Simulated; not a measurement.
Pu33+, 61 electrons, occupied as [Kr] 4d10 4f14 5s1.

Method: scalar-relativistic Kohn-Sham, exchange-only LDA, spin-polarised, spherical densities, point nucleus; open shells are filled with parallel spins first (spin-orbit coupling, left out, can overturn this in heavy ions); computed with a radial shooting solver on a logarithmic mesh with Libxc functionals.

Energy parts (eV):
part                   energy
total              -790175.72
kinetic             941716.68
electron-nucleus  -1948420.82
Hartree             228207.07
exchange            -11678.64

Orbitals (lengths in bohr, moments of r in powers of bohr; r(max) is where P^2 peaks; r(90%) holds 90 % of the orbital's charge):
\begin{tabular}{lrrrr}
orbital & occ. & eigenvalue (eV) & r(max) & r(90%) \\ \hline
1s up & 1 & -123348.3 & 0.007802 & 0.0245 \\
1s down & 1 & -123347.8 & 0.007802 & 0.0245 \\
2s up & 1 & -24071.38 & 0.04668 & 0.0867 \\
2s down & 1 & -24071.06 & 0.04668 & 0.0867 \\
2p up & 3 & -20012.93 & 0.04015 & 0.0851 \\
2p down & 3 & -20012.63 & 0.04015 & 0.0851 \\
3s up & 1 & -6845.303 & 0.1322 & 0.210 \\
3s down & 1 & -6844.994 & 0.1322 & 0.210 \\
3p up & 3 & -5724.271 & 0.1356 & 0.221 \\
3p down & 3 & -5723.963 & 0.1356 & 0.221 \\
3d up & 5 & -4790.965 & 0.1108 & 0.208 \\
3d down & 5 & -4790.664 & 0.1108 & 0.208 \\
4s up & 1 & -2460.386 & 0.2928 & 0.437 \\
4s down & 1 & -2459.821 & 0.2928 & 0.437 \\
4p up & 3 & -2089.867 & 0.3135 & 0.475 \\
4p down & 3 & -2089.165 & 0.3135 & 0.474 \\
4d up & 5 & -1731.955 & 0.3150 & 0.498 \\
4d down & 5 & -1731.116 & 0.3149 & 0.498 \\
4f up & 7 & -1359.759 & 0.2695 & 0.498 \\
4f down & 7 & -1358.904 & 0.2694 & 0.497 \\
5s up & 1 & -1199.862 & 0.5783 & 0.812 \\
5s down & 0 & -1195.673 & 0.5774 & 0.811 \\
\end{tabular}

The highest occupied level is 5s up at -1199.9 eV. Summed over all electrons, <r^2> = 4.797 bohr^2, which gives a Langevin (diamagnetic) susceptibility term of -3.8 x 10^-6 cm^3/mol.

Cost: the run behind this took 0.24 s on one thread (processor not recorded).
